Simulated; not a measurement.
A set of 12 reactions (isomerisation), with CCSD(T)/CBS values in kJ/mol:

| reaction | ΔE |
| --- | --- |
| `[OH][Ge]1([F])[CH2][SiH2]1` → `FC1[O][GeH2][SiH2]1` | 122.7 |
| `O[SiH2][CH2][GeH2][OH]` → `[CH3][Ge]([OH])([OH])[SiH3]` | 50.8 |
| `B1C=NCO1` → `NB1CC1=O` | 140.1 |
| `FC(F)C1CO1` → `C=CC(O)(F)F` | -108.8 |
| `OCC(O)(F)F` → `COC(O)(F)F` | 5.4 |
| `COC1CCCO1` → `CC(=O)OC(C)C` | -106.0 |
| `N[Si]1(F)CO[SiH2]1` → `N=C[Si](O)(F)[SiH3]` | 35.0 |
| `O/C(S)=[CH]/[AlH2]` → `[CH3][AlH][C](=O)S` | -66.1 |
| `[SiH3]OC1=CC1` → `C[SiH]1C=CO1` | -209.1 |
| `NC/C(F)=N/[SiH3]` → `C=NC(F)[SiH2]N` | 11.1 |
| `BC[SiH3]` → `B[SiH2]C` | 45.1 |
| `C=NB[SiH3]` → `[SiH3]N1BC1` | -23.0 |

Computed with an electronic-structure code on PBE0-D4/def2-TZVP structures; ΔE is electronic, products minus reactants. CCSD(T)/CBS is the MP2 limit (def2-TZVPP, def2-QZVPP) plus CCSD(T) − MP2 in def2-TZVPP, frozen cores. Double bonds are as drawn, so ΔE can hold a change between cis and trans. Functionals use def2-TZVPP. B3LYP here is the variant with VWN-RPA as its local correlation; programs differ in this. For Ge outer-core shells are correlated without core-valence functions, which leaves a few kJ/mol of doubt a bond. Scalar relativity is left out up to krypton. One conformer a species, not always the lowest.

(1) Give the mean, mean absolute and largest difference (level minus CCSD(T)/CBS, kJ/mol) for: PBE-D4, PBE0-D4, B3LYP-D4, ωB97X-V, r2SCAN, PBE0, B3LYP, HF/def2-TZVPP, MP2/def2-TZVPP, CCSD/def2-TZVPP, CCSD(T)/def2-TZVPP, SCS-MP2/def2-QZVPP, HF/CBS(def2), MP2/CBS(def2). (Best estimate.)

The largest T1 diagnostic in the set is 0.017, for `C=NB[SiH3]` (customary mark 0.02).

CCSD(T)/CBS is a level of theory with its own doubt, and the functionals carry their triple-zeta basis error, so these figures describe this set and don't rank the functionals.

Results:

(1) The calculation gave: 
```json
{"level": "PBE-D4", "mean": "-2.0", "mean absolute": "11.9", "largest": "-30.4"}
{"level": "PBE0-D4", "mean": "0.6", "mean absolute": "8.2", "largest": "-18.7"}
{"level": "B3LYP-D4", "mean": "-2.3", "mean absolute": "7.8", "largest": "17.0"}
{"level": "ωB97X-V", "mean": "0.4", "mean absolute": "7.3", "largest": "-18.9"}
{"level": "r2SCAN", "mean": "-1.7", "mean absolute": "7.6", "largest": "-19.2"}
{"level": "PBE0", "mean": "0.3", "mean absolute": "8.5", "largest": "-20.2"}
{"level": "B3LYP", "mean": "-3.0", "mean absolute": "9.9", "largest": "-19.9"}
{"level": "HF/def2-TZVPP", "mean": "-1.4", "mean absolute": "10.4", "largest": "17.2"}
{"level": "MP2/def2-TZVPP", "mean": "2.6", "mean absolute": "5.7", "largest": "-14.3"}
{"level": "CCSD/def2-TZVPP", "mean": "0.6", "mean absolute": "3.1", "largest": "5.8"}
{"level": "CCSD(T)/def2-TZVPP", "mean": "0.3", "mean absolute": "2.9", "largest": "-5.8"}
{"level": "SCS-MP2/def2-QZVPP", "mean": "1.8", "mean absolute": "4.2", "largest": "-11.5"}
{"level": "HF/CBS(def2)", "mean": "-1.1", "mean absolute": "10.2", "largest": "16.9"}
{"level": "MP2/CBS(def2)", "mean": "2.3", "mean absolute": "6.6", "largest": "-19.7"}
```

Wall-clock times of runs on species here (9 to 17 atoms): PBE-D4/def2-TZVPP single point (24 runs), 0.85 to 7 s each on 2 to 4 threads, plus one NVIDIA H100 GPU for 8 of the runs; PBE0-D4/def2-TZVPP single point (24 runs), 0.95 to 7 s each on 2 to 4 threads, plus one NVIDIA H100 GPU for 8 of the runs; wB97X-V/def2-TZVPP single point (24 runs), 2.2 to 16 s each on 2 to 4 threads, plus one NVIDIA H100 GPU for 8 of the runs; MP2/def2-QZVPP single point (24 runs), 3.4 to 29 s each on 2 to 4 threads, plus one NVIDIA H100 GPU for 9 of the runs; CCSD(T)/def2-TZVPP single point (24 runs), 3.7 s to 4.4 min each on 2 to 4 threads, plus one NVIDIA H100 GPU for 9 of the runs; PBE0-D4/def2-TZVP vibrational analysis (8 runs), 82 s to 5.8 min each on 2 to 4 threads. They ran on various AMD EPYC, Arm Neoverse and Intel Xeon processors (where recorded). Some hosts and some GPUs were shared, so the times are rough. The program was a development build.
